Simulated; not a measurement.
Results of a calculation; reference values are marked as such.
B V, 1 electrons, occupied as 2p1 (not the ground configuration). Code: a radial shooting solver on a logarithmic mesh with Libxc functionals. Model: scalar-relativistic Kohn-Sham, PBE, spin-polarised, spherical densities, finite nucleus; open shells are filled with parallel spins first; Fermi nuclear charge, rms radius 2.406 fm.

Normalised radial functions P(r) = r R(r), r in bohr:

r         2p up
0.01006  0.0011
0.01107  0.0013
0.01209  0.0016
0.01331  0.0019
0.01465  0.0023
0.016    0.0028
0.01761  0.0033
0.01923  0.0040
0.02117  0.0048
0.0233   0.0058
0.02545  0.0068
0.02801  0.0082
0.03083  0.0099
0.03367  0.0117
0.03706  0.0141
0.0408   0.0169
0.04455  0.0199
0.04904  0.0239
0.05355  0.0282
0.05895  0.0337
0.06489  0.0402
0.07085  0.0472
0.07799  0.0562
0.08585  0.0668
0.09375  0.0781
0.1032   0.0924
0.1136   0.1091
0.124    0.1267
0.1365   0.1489
0.1491   0.1721
0.1641   0.2010
0.1807   0.2339
0.1973   0.2679
0.2172   0.3093
0.239    0.3554
0.261    0.4016
0.2873   0.4563
0.3138   0.5098
0.3454   0.5713
0.3802   0.6351
0.4151   0.6946
0.457    0.7589
0.503    0.8204
0.5493   0.8723
0.6046   0.9212
0.6656   0.9591
0.7268   0.9816
0.8      0.9903
0.8736   0.9820
0.9616   0.9539
1.059    0.9061
1.156    0.8460
1.272    0.7652
1.401    0.6726
1.529    0.5814
1.684    0.4802
1.853    0.3822
2.024    0.2992
2.228    0.2192
2.432    0.1578
2.677    0.1045
2.947    0.0652
3.218    0.0399
3.543    0.0218

2p up: eigenvalue -76.058 eV, 0 radial nodes, <r> = 1.00 bohr, 90 % of the charge inside 1.60 bohr.

Cost: the calculation behind this took 0.03 s (wall time) on one thread (processor not recorded).
